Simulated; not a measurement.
Isolated molecules relaxed with PBE0-D4/def2-TZVP; ΔE leaves out vibrations. CCSD(T)/CBS adds triple-zeta CCSD(T) − MP2 to the extrapolated MP2 energy (def2 sets, frozen cores). DFT in def2-TZVPP. B3LYP here is the variant with VWN-RPA as its local correlation; programs differ in this. For Ga outer-core shells are correlated without core-valence functions, which leaves a few kJ/mol of doubt a bond. Scalar relativity is left out up to krypton. Each species was taken in one conformer, which may not be the lowest.

Reaction (cleavage of the Ga–Si bond): `C[Si](C)(C)[GaH2]` + `CCN` → `CC[NH][GaH2]` + `C[SiH](C)C`

| species | B3LYP energy (Eh) |
| --- | --- |
| `C[Si](C)(C)[GaH2]` | -2335.44090 |
| `CCN` | -135.23646 |
| `CC[NH][GaH2]` | -2060.74687 |
| `C[SiH](C)C` | -409.95171 |

(1) Work out ΔE.

Largest T1 diagnostic among the species: 0.014.

## Answers

(1) ΔE = (-2060.74687) + (-409.95171) − (-2335.44090) − (-135.23646) = -0.02122 Eh = -55.7 kJ/mol. CCSD(T)/CBS gives -57.3 kJ/mol.

At CCSD(T), def2-SVP lies −11.7 kJ/mol from the extrapolated value and def2-TZVPP −1.0 kJ/mol. Leaving LDA and LC-ωPBE aside and taking each functional with its dispersion term where it has one, the values, not all of them listed here, spread over 17.7 kJ/mol, from B2PLYP to revPBE-D4. LDA lies −10.6 kJ/mol from PBE without D4. The D4 term adds +3.2 kJ/mol with B3LYP and +2.0 kJ/mol with PBE0; it sums over pairs of atoms, weighted by their polarisabilities, and B3LYP, whose exchange is more repulsive, gets the larger term.

Wall times of runs on species here (10 to 16 atoms): revPBE-D4/def2-TZVPP single point (4 runs), 0.9 to 3.9 s each on 2 to 4 threads, plus one NVIDIA H100 GPU for one of the runs; PBE0-D4/def2-TZVP vibrational analysis (3 runs), 47 s to 5.7 min each on 2 to 4 threads. The processor was Intel Xeon at 2.5 GHz (where recorded). Some hosts and some GPUs were shared, so the times are rough. The program was a development build.
